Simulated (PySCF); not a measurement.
Compound: BH2(OiPr), C3H9BO.
Z-matrix (Å and degrees, PBE0-D3(BJ)/def2-SVP geometry), rows numbered from 1:
```
B 
H   1  1.2089
H   1  1.2160  2  122.65
O   1  1.3377  2  117.08  3  -179.99
C   4  1.4247  1  123.27  2   179.32
C   5  1.5162  4  108.57  1  -113.42
C   5  1.5157  4  108.32  1   123.62
H   5  1.1059  4  108.17  1     5.07
H   6  1.1008  5  110.35  4   -59.53
H   6  1.1001  5  110.55  4  -179.55
H   6  1.0999  5  110.82  4    60.33
H   7  1.0998  5  110.76  4   -59.34
H   7  1.1005  5  110.31  4    60.48
H   7  1.0999  5  110.53  4  -179.49
```

Computed at PBE0/pcSseg-1 (PySCF, non-relativistic), with Q(11B) = 0.04059 b, Q(17O) = −0.0256 b: B1, 11B (I = 3/2): χzz = 4.308 MHz, η = 0.289; O4, 17O (I = 5/2): χzz = -8.239 MHz, η = 0.405.

Task: Find the zero-field quadrupole resonance frequencies of 11B at B1.

Result: From ν = (|χ|/2)√(1 + η²/3): ν = 2.184 MHz (boron bonded to O and 2 H).

Task: Where would the pure quadrupole (NQR) lines of 17O at O4 fall for the rigid, isolated species?

Result: From the eigenvalues of H = χ/[4I(2I − 1)] × [3Iz² − I(I + 1) + η(Ix² − Iy²)], steps between neighbouring levels, labelled as for η = 0: ±1/2↔±3/2 1.439 MHz, ±3/2↔±5/2 2.398 MHz (oxygen bonded to B and C).

In a crystal, neighbours and librations shift these lines. These gradients aren't converged with respect to the basis.

The run behind these numbers computed NMR shieldings as well. The run took 14 s of wall time (grids of density and orbitals included) on an Arm Neoverse V1 with one thread (shared host), and the process peaked at 0.74 GiB of memory.

One conformer stands for the species.
